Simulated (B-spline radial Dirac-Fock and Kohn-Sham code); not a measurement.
**Binding energies of Es⁺ in different valence configurations**

The computed values come from a radial B-spline solver: Dirac-Fock ΔSCF + Breit + QED. The model has no electron correlation.

Reference: the tabulated ground configuration [Rn] 5f11 7s1, with 2s 26803.8 eV, 3s 7000.1 eV, 3d3/2 4630.6 eV, 4p1/2 1705.0 eV, 4p3/2 1351.5 eV, 4d3/2 1044.7 eV, Kα1 118009.8 eV, Kβ1 133123.3 eV, Lα1 16012.1 eV, Lβ2 19412.8 eV.

Shifts from the reference in eV.

| configuration | average energy | 2s | 3s | 3d3/2 | 4p1/2 | 4p3/2 | 4d3/2 | Kα1 | Kβ1 | Lα1 | Lβ2 |
| --- | --- | --- | --- | --- | --- | --- | --- | --- | --- | --- | --- |
| [Rn] 5f11 6d1 | +2.99 | -1.44 | -1.42 | -1.41 | -1.40 | -1.41 | -1.39 | +0.09 | +0.06 | -0.03 | -0.04 |
| [Rn] 5f10 7s1 7p1 | +5.86 | +9.63 | +10.03 | +9.96 | +10.00 | +9.98 | +9.95 | -0.46 | -0.84 | -0.34 | -0.30 |
| [Rn] 5f9 6d2 7s1 | +11.43 | +12.68 | +13.58 | +13.45 | +13.51 | +13.45 | +13.44 | -0.78 | -1.64 | -0.79 | -0.72 |
| [Rn] 5f11 7p1 | +3.73 | +1.64 | +1.64 | +1.65 | +1.65 | +1.65 | +1.65 | +0.02 | +0.03 | 0.00 | 0.00 |
